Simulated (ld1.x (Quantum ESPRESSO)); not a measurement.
## Building the PAW potential for bismuth (Bi) (LDA (PZ), fully relativistic).

| Item | Value |
| --- | --- |
| Element | bismuth |
| Generator | ld1.x (Quantum ESPRESSO) 7.5 |
| Type | PAW |
| Functional | LDA (PZ) |
| Relativity | fully relativistic |
| Frozen core | [Kr] 4d10 4f14 5s2 |
| Valence charge | 21 |
| Reference configuration | 5p6 5d10 6s1 6p4 |
| Partial waves | 6s (bound): rcut 0.80, rcutus 1.00 bohr; 6s channel at -0.6 Ry: rcut 0.80, rcutus 1.00 bohr; 5p (bound): rcut 1.50, rcutus 1.85 bohr; 6p (bound): rcut 1.50, rcutus 1.85 bohr; 5d (bound): rcut 0.90, rcutus 1.05 bohr; 5d channel at 0.25 Ry: rcut 0.90, rcutus 1.05 bohr |
| Local potential | all-electron potential smoothed inside 1.55 bohr (lloc = -1) |
| Core correction | a·sin(br)/r model core, default radius (core density twice the valence density) |
| Augmentation charge | PSQ, radius 0.60 bohr |

Open shells are filled in proportion to 2j + 1 (rel_dist='average').

All-electron outer shells of the reference configuration (LDA (PZ), scalar-relativistic, ld1.x):

```csv
shell,level (eV),outermost node (bohr),outermost maximum (bohr)
5s,-159.77,0.44,0.77
4f,-154.71,–,0.34
5p,-97.68,0.48,0.86
5d,-28.79,0.51,1.03
6s,-15.80,0.98,1.86
6p,-5.43,1.14,2.41
```

Problem. Does the generator finish with these settings?

Solution. No. ld1.x (Quantum ESPRESSO) 7.5 stopped with "new_paw_hamiltonian: negative rho": the spherical valence density built from the smooth waves and the augmentation charge turned negative at some radius.

Time and hardware: the run behind this lasted 0.2 s of wall time on one thread (processor not recorded).
